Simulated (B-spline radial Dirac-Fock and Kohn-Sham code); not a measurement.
Scattering functions of Np³⁷⁺

System: the Np³⁷⁺ ion, configuration 1s2 2s2 2p6 3s2 3p6 3d10 4s2 4p6 4d10 4f10.

Input file task.json (cfg lists n, l and occupation; rrms is the nuclear radius in fm):

```json
{"items": [{
  "Z": 93,
  "q": 37,
  "cfg": [[1, 0, 2], [2, 0, 2], [2, 1, 6], [3, 0, 2], [3, 1, 6], [3, 2, 10], [4, 0, 2], [4, 1, 6], [4, 2, 10], [4, 3, 10]],
  "A": 237,
  "rrms": 5.7436,
  "do": ["scatter"],
  "s": [0.0, 0.04, 0.05, 0.06, 0.08, 0.1, 0.13, 0.16, 0.21, 0.26, 0.34, 0.43, 0.55, 0.7, 0.9, 1.14, 1.46, 1.86, 2.38, 3.04, 3.88, 4.95, 6.32],
  "pz": [0, 0.1, 0.2, 0.3, 0.4, 0.5, 0.6, 0.8, 1.0, 1.2, 1.4, 1.6, 1.8, 2.0, 2.5, 3.0, 4.0, 5.0, 7.0, 10.0, 15.0, 20.0, 30.0, 40.0, 60.0, 100.0],
  "hv_scatter": [1000, 2000, 8047.8, 10000, 17479.3, 30000, 50000, 200000]
}]}
```

Command: `python xray_run.py task.json out`

These are calculated numbers from a B-spline atomic structure program; the model is Dirac-Fock orbitals of the configuration average with a finite nucleus. f₀ is the Fourier transform of the spherical electron density, S the Waller-Hartree incoherent function, and s = sin θ/λ. The electron scattering factor follows from the Mott-Bethe formula f_e = 0.023934 Å⁻¹·(Z − f₀)/s².

| s (Å⁻¹) | f₀ | S | f_e (Å) |
| --- | --- | --- | --- |
| 0 | 56.000 | 0.000 | – |
| 0.04 | 55.955 | 0.032 | 554.148 |
| 0.05 | 55.930 | 0.050 | 354.897 |
| 0.06 | 55.899 | 0.073 | 246.662 |
| 0.08 | 55.820 | 0.129 | 139.041 |
| 0.1 | 55.719 | 0.201 | 89.228 |
| 0.13 | 55.527 | 0.338 | 53.070 |
| 0.16 | 55.286 | 0.510 | 35.260 |
| 0.21 | 54.778 | 0.870 | 20.744 |
| 0.26 | 54.142 | 1.318 | 13.758 |
| 0.34 | 52.878 | 2.200 | 8.307 |
| 0.43 | 51.129 | 3.402 | 5.420 |
| 0.55 | 48.357 | 5.268 | 3.532 |
| 0.7 | 44.398 | 7.855 | 2.374 |
| 0.9 | 38.756 | 11.430 | 1.603 |
| 1.14 | 32.240 | 15.514 | 1.119 |
| 1.46 | 25.104 | 20.316 | 0.762 |
| 1.86 | 19.248 | 25.413 | 0.510 |
| 2.38 | 15.259 | 30.951 | 0.328 |
| 3.04 | 12.372 | 36.349 | 0.209 |
| 3.88 | 9.317 | 40.997 | 0.133 |
| 4.95 | 6.561 | 44.848 | 0.084 |
| 6.32 | 4.958 | 48.085 | 0.053 |

f₀ starts at the number of electrons, 56, and has fallen to half at s ≈ 1.33 Å⁻¹. The sum of ⟨r²⟩ over the electrons is 3.823 bohr². For an ion f_e diverges as s goes to zero, because of the net charge.
